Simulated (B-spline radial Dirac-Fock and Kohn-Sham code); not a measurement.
Dipole and non-dipole photoemission parameters of Og 5d3/2

System: the free oganesson atom, 1s2 2s2 2p6 3s2 3p6 3d10 4s2 4p6 4d10 4f14 5s2 5p6 5d10 5f14 6s2 6p6 6d10 7s2 7p6 (predicted ground configuration); threshold 431.2 eV (orbital energy of the model). Level of theory: Dirac-Hartree-Slater photoionisation with a Latter tail; cross sections with all multipoles, angular parameters from the dipole term and its interference with E2; an atomic code on a B-spline grid.

For linearly polarised light dσ/dΩ = σ/(4π) [1 + β P₂(cos θ) + (δ + γ cos²θ) sin θ cos φ], with θ from the polarisation vector and φ the angle between the beam and the projection of the electron momentum on the plane normal to the polarisation.

```
hν (eV)  σ (kb)       β       γ       δ
    593    83.9  -0.863   0.010  -0.004
    621    84.2  -0.951  -0.011   0.008
   1010    83.7  -0.399  -0.058   0.161
   1160    78.0  -0.170   0.069   0.137
 1486.9    64.0   0.180   0.214   0.080
   1620       ?       ?       ?       ?
   2000    45.8   0.514   0.223   0.025
   2460    34.2   0.702   0.157   0.004
   2640    30.6   0.759   0.128   0.000
   2860    27.0   0.819   0.094  -0.002
 2984.4    25.1   0.850   0.076  -0.003
   4360    12.8   1.083  -0.038   0.013
   4920    10.0   1.144  -0.044   0.023
 5414.7    8.24   1.188  -0.035   0.033
   6000    6.63   1.231  -0.010   0.044
   6470    5.62   1.261   0.018   0.053
  12000    1.28   1.431   0.615   0.129
  12300    1.20   1.435   0.653   0.132
```

Task: Give the values at 1620 eV.

Result: σ = 58.7 kb, β = 0.285, γ = 0.233, δ = 0.061.

Values without a named source are computed, but for edge energies of neutral atoms, which are taken from tables.
